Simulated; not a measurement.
Reaction (substitution at a C–Ge bond): `C[CH2][GeH2][CH3]` + `NCN` → `CCNCN` + `[CH3][GeH3]`

Isolated molecules relaxed with PBE0-D4/def2-TZVP; ΔE leaves out vibrations. CCSD(T)/CBS is the MP2 limit (def2-TZVPP, def2-QZVPP) plus CCSD(T) − MP2 in def2-TZVPP, frozen cores. DFT in def2-TZVPP. B3LYP here is the variant with VWN-RPA as its local correlation; programs differ in this. For Ge outer-core shells are correlated without core-valence functions, which leaves a few kJ/mol of doubt a bond. Scalar relativity is left out up to krypton. Each species was taken in one conformer, which may not be the lowest.

```
             level  ΔE (kJ/mol)  difference from CCSD(T)/CBS
         r2SCAN-D4         44.0                         -4.4
           PBE0-D4         44.0                         -4.4
           ωB97M-V         44.6                         -3.8
               PBE         44.0                         -4.4
            r2SCAN         44.0                         -4.4
             B3LYP         42.5                         -5.9
SCS-MP2/def2-TZVPP         48.3                         -0.1
   CCSD/def2-TZVPP         46.9                         -1.5
     HF/def2-QZVPP         36.2                        -12.2
      HF/CBS(def2)         36.0                        -12.4
       CCSD(T)/CBS         48.4                            0
```

Largest T1 diagnostic among the species: 0.010.

In def2-TZVPP, CCSD(T) changes the Hartree–Fock value by +10.2 kJ/mol (the triples alone add +0.6 kJ/mol) and MP2 changes it by +14.8 kJ/mol.

CCSD(T)/CBS has its own doubt, a few kJ/mol and more with outer-core shells, so smaller differences from it don't rank the levels.

Wall times of runs on species here (8 to 15 atoms): PBE0-D4/def2-TZVPP single point (4 runs), 1.9 to 3.3 s each; B97M-V/def2-TZVPP single point (3 runs), 7 to 8 s each; MP2/def2-QZVPP single point (4 runs), 14 to 32 s each; PBE0-D4/def2-TZVP vibrational analysis (3 runs), 65 s to 2.5 min each. They ran on 2 to 4 threads of Arm Neoverse V1 or Arm Neoverse V2 (where recorded). Some hosts were shared, so the times are rough. The program was a development build.
